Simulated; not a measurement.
One change: `[CH3][Al]([Cl])[I]` becomes `N[CH2][Al]([Cl])[I]`.

PBE0-D4/def2-TZVP geometries, multiplicity 1. Each molecule was computed in one conformer, which needn't be the lowest.

Elements past krypton have def2 core potentials.

```csv
property,`[CH3][Al]([Cl])[I]`
HOMO energy (PBE0/def2-TZVPP) / eV,-7.82
HOMO–LUMO gap (ωB97M-V/def2-TZVPP) / eV,10.41
size of the dipole moment (ωB97M-V/def2-TZVPP) / D,1.87
LUMO energy (PBE0/def2-TZVPP) / eV,-1.20
LUMO energy (B3LYP/def2-TZVPP) / eV,-1.37
HOMO energy (B3LYP/def2-TZVPP) / eV,-7.55
```

(1) What does the change do to each property? (An estimate is asked.)

## Answers

(1) The program gave:
```json
{"property": "HOMO energy (PBE0/def2-TZVPP) / eV", "`N[CH2][Al]([Cl])[I]`": "-6.62", "shift": "1.20"}
{"property": "HOMO–LUMO gap (ωB97M-V/def2-TZVPP) / eV", "`N[CH2][Al]([Cl])[I]`": "9.20", "shift": "-1.21"}
{"property": "size of the dipole moment (ωB97M-V/def2-TZVPP) / D", "`N[CH2][Al]([Cl])[I]`": "0.80", "shift": "-1.07"}
{"property": "LUMO energy (PBE0/def2-TZVPP) / eV", "`N[CH2][Al]([Cl])[I]`": "-1.33", "shift": "-0.13"}
{"property": "LUMO energy (B3LYP/def2-TZVPP) / eV", "`N[CH2][Al]([Cl])[I]`": "-1.50", "shift": "-0.13"}
{"property": "HOMO energy (B3LYP/def2-TZVPP) / eV", "`N[CH2][Al]([Cl])[I]`": "-6.41", "shift": "1.14"}
```

With PBE0 the HOMO rises by 1.20 eV and the LUMO falls by 0.13 eV, so the gap narrows by about 1.33 eV. PBE moves the HOMO by 1.34 eV and ωB97M-V by 1.07 eV. Dipoles are sizes alone; their direction can turn.

B3LYP here is the variant with VWN-RPA as its local correlation; programs differ in this.

Spin–orbit coupling is left out; it splits and shifts lone-pair levels of the heavy atoms by tenths of an eV.

Positive LUMOs are unbound, so they and the gaps depend on the basis.

Wall-clock times of runs on species here (7 to 9 atoms): PBE0-D4/def2-TZVPP single point (2 runs), 2.6 to 3.7 s each; B97M-V/def2-TZVPP single point (2 runs), 5.5 to 8 s each; wB97M-V/def2-TZVPP single point (2 runs), 7.5 to 14 s each; PBE0-D4/def2-TZVP relaxation (2 runs), 23 to 28 s each; PBE0-D4/def2-TZVP vibrational analysis (2 runs), 1.8 to 2.1 min each. They ran on 2 to 4 threads (processor not recorded). The program was a development build.
